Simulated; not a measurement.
A set of 12 reactions (ligand exchange), with CCSD(T)/CBS values in kJ/mol:

| reaction | ΔE |
| --- | --- |
| `C[N](C)[ZnH]` + `[SH][GaH2]` → `[ZnH][S][GaH2]` + `CNC` | -100.5 |
| `BB(C)I` + `NCCN` → `BNCCN` + `CBI` | -158.7 |
| `C[Si](O)(F)[SiH3]` + `O[Si]Br` → `[SiH3]O[Si]Br` + `C[SiH](O)F` | -109.8 |
| `[SiH3]OB(Cl)Br` + HCl → `ClB(Cl)Br` + `O[SiH3]` | 61.5 |
| `BSCO` + `[SiH3][SiH2]N[SiH2]Cl` → `BN([SiH2][SiH3])[SiH2]Cl` + `OCS` | -9.9 |
| `[O]=[Ta]([OH])([F])[F]` + HCl → `[O]=[Ta]([OH])([F])[Cl]` + H–F | 19.0 |
| `[F][Zr]([F])([Cl])[SeH]` + H–F → `[F][Zr]([F])([F])[SeH]` + HCl | -10.9 |
| `B[Si](F)(Cl)O[SiH3]` + `BCO` → `BCO[SiH3]` + `B[Si](O)(F)Cl` | 18.6 |
| `CO[SiH2]N[SiH2]Cl` + H–F → `F[SiH2]N[SiH2]Cl` + CH₃OH | -37.4 |
| `BC[SiH2][NH][AlH2]` + `F[SiH2]N[SiH3]` → `BN([SiH3])[SiH2]F` + `C[SiH2][NH][AlH2]` | -100.0 |
| `C[CH2][AlH][O][SiH3]` + `OC1=CS1` → `[SiH3]OC1=CS1` + `C[CH2][AlH][OH]` | 16.9 |
| `F[SiH](F)Cl` + `[NH2][GeH2][Cl]` → `F[SiH](Cl)[NH][GeH2][Cl]` + H–F | 68.9 |

Program: an electronic-structure code. Geometries: PBE0-D4/def2-TZVP. ΔE: electronic, gas phase. CCSD(T)/CBS is the MP2 limit (def2-TZVPP, def2-QZVPP) plus CCSD(T) − MP2 in def2-TZVPP, frozen cores. This one scheme is used for every species. DFT in def2-TZVPP. def2 core potentials past Kr. For Br, Ga, Ge, I, Se, Ta, Zr outer-core shells are correlated without core-valence functions, which leaves a few kJ/mol of doubt a bond. Scalar relativity is left out up to krypton. Each species was taken in one conformer, which may not be the lowest. Close contacts that the SMILES don't draw, and that count in the energies: I···B 2.66 Å in `BB(C)I`; O···B 1.68 Å in `BCO`.

Q: Give the mean, mean absolute and largest difference (level minus CCSD(T)/CBS, kJ/mol) for: PBE-D4, r2SCAN-D4, B2PLYP, PBE, r2SCAN, PBE0, HF/def2-TZVPP, MP2/def2-TZVPP, CCSD/def2-TZVPP, HF/def2-QZVPP, MP2/def2-QZVPP, SCS-MP2/def2-QZVPP, HF/CBS(def2), CCSD/CBS(def2). (An estimate is asked.)

A: The calculation gave: 
```json
{"level": "PBE-D4", "mean": "4.9", "mean absolute": "8.3", "largest": "29.2"}
{"level": "r2SCAN-D4", "mean": "3.4", "mean absolute": "6.3", "largest": "10.7"}
{"level": "B2PLYP", "mean": "-0.1", "mean absolute": "5.5", "largest": "13.1"}
{"level": "PBE", "mean": "4.9", "mean absolute": "10.6", "largest": "29.5"}
{"level": "r2SCAN", "mean": "3.3", "mean absolute": "7.0", "largest": "13.6"}
{"level": "PBE0", "mean": "2.9", "mean absolute": "7.0", "largest": "20.2"}
{"level": "HF/def2-TZVPP", "mean": "-4.9", "mean absolute": "14.7", "largest": "-27.0"}
{"level": "MP2/def2-TZVPP", "mean": "-1.2", "mean absolute": "4.2", "largest": "-8.5"}
{"level": "CCSD/def2-TZVPP", "mean": "0.0", "mean absolute": "4.1", "largest": "7.2"}
{"level": "HF/def2-QZVPP", "mean": "-5.0", "mean absolute": "15.4", "largest": "-26.8"}
{"level": "MP2/def2-QZVPP", "mean": "-1.5", "mean absolute": "3.9", "largest": "-9.3"}
{"level": "SCS-MP2/def2-QZVPP", "mean": "-2.1", "mean absolute": "3.6", "largest": "-13.0"}
{"level": "HF/CBS(def2)", "mean": "-5.0", "mean absolute": "15.5", "largest": "-27.0"}
{"level": "CCSD/CBS(def2)", "mean": "-0.6", "mean absolute": "2.5", "largest": "-4.5"}
```

The largest T1 diagnostic in the set is 0.020, for `[O]=[Ta]([OH])([F])[F]` (customary mark 0.02).

CCSD(T)/CBS is a level of theory with its own doubt, and the functionals carry their triple-zeta basis error, so these figures describe this set and don't rank the functionals.

Wall-clock times of runs on species here (2 to 15 atoms): PBE-D4/def2-TZVPP single point (43 runs), 0.2 to 8.5 s each on 2 to 4 threads, plus one NVIDIA H100 GPU for 3 of the runs; PBE0-D4/def2-TZVPP single point (43 runs), 0.15 to 9.6 s each on 2 to 4 threads, plus one NVIDIA H100 GPU for 3 of the runs; CCSD(T)/def2-QZVPP single point (4 runs), 0.75 to 87 s each on 2 threads, plus one NVIDIA H100 GPU for one of the runs; MP2/def2-QZVPP single point (37 runs), 3.2 to 44 s each on 2 to 4 threads, plus one NVIDIA H100 GPU for 3 of the runs; CCSD(T)/def2-TZVPP single point (41 runs), 0.25 s to 13 min each on 2 to 4 threads, plus one NVIDIA H100 GPU for 5 of the runs; PBE0-D4/def2-TZVP vibrational analysis (34 runs), 1.2 s to 6.3 min each on 2 to 4 threads, plus one NVIDIA H100 GPU for one of the runs. They ran on various AMD EPYC, Arm Neoverse and Intel Xeon processors (where recorded). Some hosts and some GPUs were shared, so the times are rough. The program was a development build.
